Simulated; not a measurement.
`O=C[SiH2]Br` + `C=N` → `C=N[SiH2]Br` + `C=O` at 298.15 K and 1 bar (ligand exchange at the Si–C bond).

Isolated molecules relaxed with PBE0-D4/def2-TZVP; ΔE leaves out vibrations. CCSD(T)/CBS is the MP2 limit (def2-TZVPP, def2-QZVPP) plus CCSD(T) − MP2 in def2-TZVPP, frozen cores. This one scheme is used for every species. For Br outer-core shells are correlated without core-valence functions, which leaves a few kJ/mol of doubt a bond. Scalar relativity is left out up to krypton. Each species was taken in one conformer, which may not be the lowest.

```csv
species,CCSD(T)/CBS energy (Eh),H − E (kJ/mol),S (J/(mol·K))
`O=C[SiH2]Br`,-2977.43874,112.6,337.0
`C=N`,-94.52360,115.3,227.0
`C=N[SiH2]Br`,-2957.59030,146.1,327.9
`C=O`,-114.39408,80.1,218.6
```

H − E and S are ideal-gas, rigid-rotor, harmonic terms from PBE0-D4/def2-TZVP, for one conformer and one mirror image of each species. 1 Eh = 2625.50 kJ/mol, R = 8.31446 J/(mol·K).

**Question.** By hand: ΔE, ΔH, ΔS and ΔG.

**Answer.** ΔE = (-2957.59030) + (-114.39408) − (-2977.43874) − (-94.52360) = -0.02204 Eh = -57.9 kJ/mol. Δ(H − E) = 146.1 + 80.1 − 112.6 − 115.3 = -1.7, so ΔH = -59.6 kJ/mol. ΔS = 327.9 + 218.6 − 337.0 − 227.0 = -17.5 J/(mol·K). ΔG = -59.6 − 298.15 × (-17.5)/1000 = -54.4 kJ/mol.

**Question.** By hand: the equilibrium constant, and the temperature at which ΔG would vanish if ΔH and ΔS stayed fixed.

**Answer.** log₁₀ K = −ΔG/(RT ln 10) = 9.5. ΔG = 0 at ΔH/ΔS = 3406 K, far beyond where these terms or the molecules hold.

ΔH outweighs TΔS. A doubt of 5 kJ/mol in ΔE shifts log₁₀ K by 0.9 here. Other conformers and mirror images would add mixing entropy, several J/(mol·K) or more a flexible species. Modes under 60 cm⁻¹, often nearly free rotors, make the harmonic entropy too high. These are equilibria of isolated gas molecules and say nothing of rates. Largest T1 diagnostic: 0.015 (customary marks: 0.02 for closed shells, 0.045 for open ones).

Wall-clock times of runs on species here (4 to 8 atoms): PBE0-D4/def2-TZVPP single point (4 runs), 0.35 to 3.4 s each on 2 to 4 threads; PBE0-D4/def2-TZVP relaxation (4 runs), 4.1 to 24 s each on 2 to 4 threads; CCSD(T)/def2-QZVPP single point (2 runs), 7 to 21 s each on 2 threads; MP2/def2-QZVPP single point (2 runs), 11 to 18 s each on 2 to 4 threads; CCSD(T)/def2-TZVPP single point (4 runs), 1 to 87 s each on 2 to 4 threads; PBE0-D4/def2-TZVP vibrational analysis (4 runs), 4 s to 1.7 min each on 2 to 4 threads. The processor was Arm Neoverse V2 (where recorded). Some hosts were shared, and the program was a development build.
